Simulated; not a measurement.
# Cost against result

Saddle point of CH7AlO3, closed shell (CH₅AlO₂ ([CH3][Al]([OH])[OH]) + H₂O → AlH₃O₃ ([OH][Al]([OH])[OH]) + CH₄; bonds formed: C2–H5; dative contacts that become bonds: Al1–O6; bonds broken: Al1–C2, H5–O6), PBE0-D4/def2-TZVP structure:

```
12
angstrom
Al -0.4600 -0.4070 0.1713
C 1.0198 0.6844 -0.8505
O -1.5909 -0.9019 -0.9975
O 0.1353 -1.4389 1.3942
H 0.2085 1.2525 0.2372
O -0.7272 1.2196 0.9987
H 0.6247 0.6770 -1.8692
H 1.5395 1.6423 -0.7315
H 1.8087 -0.0694 -0.7568
H -2.2719 -1.5500 -0.8347
H 0.1936 -2.3872 1.3119
H -0.4800 1.2786 1.9269
```

Barriers are electronic and count from the start structure reached by relaxing down the imaginary mode.

Program: an electronic-structure code. Basis: as named in each row. Cores are frozen in the correlated methods. B3LYP uses VWN-RPA correlation. Extrapolation: Hartree–Fock as exp(−7.88 √X), correlation as X^−2.97.

Times are rough, for one single point on 8 threads of a shared host (AMD EPYC 9R45).

The estimate by CCSD(T) at an estimated basis limit (MP2 extrapolated from triple and quadruple zeta, plus CCSD(T) − MP2 in triple zeta) is 0.922 eV.

```
      method       basis  time (s)  barrier (eV)  method less estimate
          HF      STO-3G   under 1         2.204                 1.282
      PBE-D4      STO-3G   under 1         0.956                 0.034
       SPW92    def2-SVP   under 1         0.531                -0.391
    B3LYP-D4       6-31G   under 1         1.189                 0.268
      PBE-D4    def2-SVP   under 1         0.686                -0.236
     PBE0-D4    def2-SVP   under 1         0.837                -0.085
       SPW92  def2-TZVPP   under 1         0.516                -0.406
      PBE-D4  def2-TZVPP   under 1         0.664                -0.258
     BLYP-D4  def2-TZVPP   under 1         0.759                -0.162
    B3LYP-D4  def2-TZVPP   under 1         0.850                -0.072
    BHLYP-D4  def2-TZVPP   under 1         1.004                 0.082
     PBE0-D4  def2-TZVPP   under 1         0.787                -0.135
     wB97M-V    def2-SVP   under 1         0.931                 0.009
CAM-B3LYP-D4  def2-TZVPP   under 1         0.876                -0.046
   r2SCAN-D4  def2-TZVPP   under 1         0.716                -0.206
  r2SCAN0-D4  def2-TZVPP         1         0.815                -0.107
     CCSD(T)    def2-SVP         1         1.053                 0.131
      B2PLYP  def2-TZVPP         1         0.881                -0.041
    PBE-QIDH  def2-TZVPP         1         0.870                -0.052
     wB97X-V  def2-TZVPP         2         0.887                -0.035
  RPA on PBE  def2-TZVPP         2         0.912                -0.010
      B97M-V  def2-TZVPP         2         0.887                -0.034
     wB97M-V  def2-TZVPP         2         0.894                -0.028
         MP2  def2-QZVPP         5         0.851                -0.071
     CCSD(T)  def2-TZVPP        32         0.928                 0.007
```

All methods are single points on the PBE0-D4 structures.

The T1 diagnostic stays at or below 0.012.

The step is the kind of ligand exchange by which a precursor binds to a hydroxyl group, or is hydrolysed, in atomic layer deposition of oxides.

Labels in which every atom is bracketed show which atoms are joined, not bond orders.
